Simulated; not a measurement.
Results of a calculation; reference values are marked as such.
Species: Lu V. Configuration: [Xe] 4f13. Code: a radial shooting solver on a logarithmic mesh with Libxc functionals. Model: Dirac Kohn-Sham, BLYP, spin-unpolarised, spherical densities, point nucleus; open shells are shared between the two j in proportion to 2j + 1.

Normalised radial functions P(r) = r R(r) (large component), r in bohr:

| r | 4d5/2 | 4f5/2 |
|---|---|---|
| 0.0009349 | 0.0000 | 0.0000 |
| 0.001227 | 0.0000 | 0.0000 |
| 0.001624 | 0.0000 | 0.0000 |
| 0.002148 | 0.0001 | 0.0000 |
| 0.00282 | 0.0002 | 0.0000 |
| 0.003731 | 0.0004 | 0.0000 |
| 0.004897 | 0.0009 | 0.0000 |
| 0.006479 | 0.0020 | 0.0000 |
| 0.008573 | 0.0044 | 0.0000 |
| 0.01125 | 0.0092 | 0.0001 |
| 0.01489 | 0.0193 | 0.0003 |
| 0.0197 | 0.0396 | 0.0008 |
| 0.02586 | 0.0770 | 0.0021 |
| 0.03421 | 0.1461 | 0.0054 |
| 0.04527 | 0.2611 | 0.0136 |
| 0.05942 | 0.4260 | 0.0318 |
| 0.07862 | 0.6361 | 0.0723 |
| 0.1032 | 0.8170 | 0.1497 |
| 0.1365 | 0.8503 | 0.2907 |
| 0.1807 | 0.5729 | 0.5085 |
| 0.2371 | -0.0437 | 0.7780 |
| 0.3138 | -0.8442 | 1.0495 |
| 0.4151 | -1.4125 | 1.2129 |
| 0.5449 | -1.4529 | 1.1947 |
| 0.721 | -1.0502 | 1.0093 |
| 0.954 | -0.5408 | 0.7370 |
| 1.252 | -0.1995 | 0.4711 |
| 1.657 | -0.0464 | 0.2511 |
| 2.175 | -0.0066 | 0.1107 |
| 2.877 | -0.0004 | 0.0358 |
| 3.807 | 0.0000 | 0.0076 |

4d5/2: eigenvalue -236.18 eV, 1 radial node at r = 0.233 bohr, <r> = 0.551 bohr, 90 % of the charge inside 0.827 bohr. 4f5/2: eigenvalue -58.161 eV, 0 radial nodes, <r> = 0.678 bohr, 90 % of the charge inside 1.14 bohr.

Cost: the calculation behind this took 0.22 s (wall time) on one thread (processor not recorded).
